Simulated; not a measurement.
A set of 12 reactions (atomization), with CCSD(T)/CBS values in kJ/mol:

```
                                           reaction      ΔE
                  `C=C(N)S` → 2 C• + 5 H• + N• + S•  3328.5
       `NC(F)OCS` → 2 C• + F• + 6 H• + N• + O• + S•  4394.9
     `Cl[C]1=[CH][GeH2]1` → 2 C• + Cl• + Ge• + 3 H•  2343.7
`C[B-]([OH2+])(Cl)Cl` → B• + C• + 2 Cl• + 5 H• + O•  3606.4
 `Cl[SiH]1[SiH2][GeH2]1` → Cl• + Ge• + 5 H• + 2 Si•  2486.4
                     `C=C(C)C=S` → 4 C• + 6 H• + S•  4495.5
       `CC(=O)[O][GeH3]` → 2 C• + Ge• + 6 H• + 2 O•  4161.7
   `C[B]1[AlH][CH]1F` → Al• + B• + 2 C• + F• + 5 H•  3536.0
          `O[Si](O)(O)Cl` → Cl• + 3 H• + 3 O• + Si•  3251.1
    `F[CH2][GeH2][Cl]` → C• + Cl• + F• + Ge• + 4 H•  2552.6
              `CSB(SC)SC` → B• + 3 C• + 9 H• + 3 S•  5938.1
                  `N/C=C\S` → 2 C• + 5 H• + N• + S•  3336.9
```

Program: an electronic-structure code. Geometries: PBE0-D4/def2-TZVP. ΔE: electronic, gas phase. CBS: MP2 limit from def2 TZ/QZ plus the TZ coupled-cluster correction, frozen cores. This one scheme is used for every species, atoms too. Functionals use def2-TZVPP. B3LYP here is the variant with VWN-RPA as its local correlation; programs differ in this. No spin–orbit coupling; open shells (•) take unrestricted orbitals. Spin–orbit coupling would lower the free atoms: a little for Al, B, C, Cl, F, O, S, Si; clearly for Ge. Bonds to Ge are less sure, by a few kJ/mol each and by 10 to 20 or more in all where they break to atoms, as the def2 sets lack core-valence functions. Scalar relativity is left out up to krypton. One conformer a species, not always the lowest. Close contacts that the SMILES don't draw, and that count in the energies: H···Al 1.97 Å in `C[B]1[AlH][CH]1F`.

(1) Give the mean, mean absolute and largest difference (level minus CCSD(T)/CBS, kJ/mol) for: r2SCAN-D4, PBE0-D4, B3LYP-D4, ωB97M-V, B2PLYP, PBE, B3LYP, HF/def2-TZVPP, MP2/def2-TZVPP, CCSD(T)/def2-TZVPP, HF/def2-QZVPP, MP2/def2-QZVPP, SCS-MP2/def2-QZVPP, MP2/CBS(def2). (An estimate is asked.)

The largest T1 diagnostic in the set is 0.018, for Al• (customary mark 0.045).

CCSD(T)/CBS is a level of theory with its own doubt, and the functionals carry their triple-zeta basis error, so these figures describe this set and don't rank the functionals.

Results:

(1) The calculation gave: 
```tsv
level	mean	mean absolute	largest
r2SCAN-D4	20.7	23.6	60.2
PBE0-D4	15.3	35.1	71.0
B3LYP-D4	-9.7	22.7	-62.5
ωB97M-V	12.2	21.3	46.3
B2PLYP	-46.0	46.0	-72.3
PBE	68.1	75.7	126.2
B3LYP	-45.5	45.5	-93.6
HF/def2-TZVPP	-1041.0	1041.0	-1559.4
MP2/def2-TZVPP	-28.2	29.5	-79.2
CCSD(T)/def2-TZVPP	-98.0	98.0	-152.6
HF/def2-QZVPP	-1037.2	1037.2	-1556.6
MP2/def2-QZVPP	29.4	35.5	77.0
SCS-MP2/def2-QZVPP	6.5	11.8	29.6
MP2/CBS(def2)	69.8	70.8	122.7
```

Wall times of runs on species here (7 to 16 atoms): PBE0-D4/def2-TZVPP single point (12 runs), 2 to 18 s each on 2 to 4 threads, plus one NVIDIA H100 GPU for one of the runs; B97M-V/def2-TZVPP single point (10 runs), 4 to 19 s each on 2 to 4 threads, plus one NVIDIA H100 GPU for one of the runs; MP2/def2-QZVPP single point (12 runs), 4.2 to 38 s each on 2 to 4 threads, plus one NVIDIA H100 GPU for 2 of the runs; PBE0-D4/def2-TZVP vibrational analysis (9 runs), 65 s to 3.8 min each on 2 to 4 threads, plus one NVIDIA H100 GPU for one of the runs. They ran on various AMD EPYC and Arm Neoverse processors (where recorded). Some hosts and some GPUs were shared, and the program was a development build.
